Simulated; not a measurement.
Values are calculated unless marked as measured or tabulated.
All-electron atom: Pt2+ in [Xe] 4f14 5d8. Level of theory: Dirac Kohn-Sham, revPBE, spin-unpolarised, spherical densities, finite nucleus; open shells fill j = l - 1/2 first; Fermi nuclear charge, rms radius 5.427 fm (a radial shooting solver on a logarithmic mesh with Libxc functionals).

Normalised radial functions P(r) = r R(r) (large component), r in bohr:

```
   r/bohr * 4f5/2, o 4f7/2 (the largest magnitude, 1.43, reaches the edge; | marks zero, & curves that meet)
 0.002194 &
 0.002973 &
  0.00403 &
 0.005461 &
 0.007461 &
  0.01011 &
   0.0137 &
  0.01857 &
  0.02517 &
  0.03411 &
   0.0466 |&
  0.06316 | o*
   0.0856 |     &
    0.116 |           o*
   0.1572 |                      o*
   0.2148 |                                    o*
   0.2911 |                                                 o*
   0.3945 |                                                      &
   0.5347 |                                               &
   0.7246 |                                 &
     0.99 |                 *o
    1.342 |      *o
    1.818 | &
    2.464 &
     3.34 &
    4.563 &
    6.184 &
    8.381 &
```

4f5/2: eigenvalue -92.463 eV, 0 radial nodes, <r> = 0.512 bohr, 90 % of the charge inside 0.827 bohr. 4f7/2: eigenvalue -89.008 eV, 0 radial nodes, <r> = 0.520 bohr, 90 % of the charge inside 0.839 bohr.

The run behind this took 0.18 s of wall time on one thread (processor not recorded).
